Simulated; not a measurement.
Problem. All-electron atom: Bk89+ in [He] 2s2 2p4. Method: Dirac Kohn-Sham, PBE, spin-unpolarised, spherical densities, point nucleus; open shells are shared between the two j in proportion to 2j + 1; computed with a radial shooting solver on a logarithmic mesh with Libxc functionals. Some entries of the table are withheld. Estimate them.

orbital     occ.  eigenvalue (hartree)  <r> (bohr)
1s1/2          2             -5252.690     0.01255
2s1/2          2                   (1)     0.05085
2p1/2    1.33333                   (2)         (3)
2p3/2    2.66667                   (4)         (5)

Solution. 
(1) 2s1/2 eigenvalue (hartree): -1288.137
(2) 2p1/2 eigenvalue (hartree): -1265.905
(3) 2p1/2 <r> (bohr): 0.04073
(4) 2p3/2 eigenvalue (hartree): -1071.869
(5) 2p3/2 <r> (bohr): 0.05113

Cost: the run behind this took 0.03 s of wall time on one thread of Arm Neoverse V2. The host was shared, so the time is rough.
